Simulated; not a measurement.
Input: A basis named .json is the Basis Set Exchange file of that set.

Input:
```yaml
crystal:
  periodic: [false, false, false]
  atoms:
    - {symbol: B, position_ang: [0.00000000, 0.00000000, 0.00000000]}
basis:
  gaussian:
    orbitals: def2-TZVPPD.json
    fitting: {mean_field: def2-universal-jkfit, correlation: def2-TZVPPD-RIFIT.json}
total_charge: 1
magnetization: {spin_polarized: false}
correlation: {method: mp2, electrons: outside_noble_gas}
scf: {lower_state_search: full}
```

Task: What final total energy does it print?

Result: -24.27232 Eh (RI-MP2/def2-TZVPPD). The basis has 37 functions.
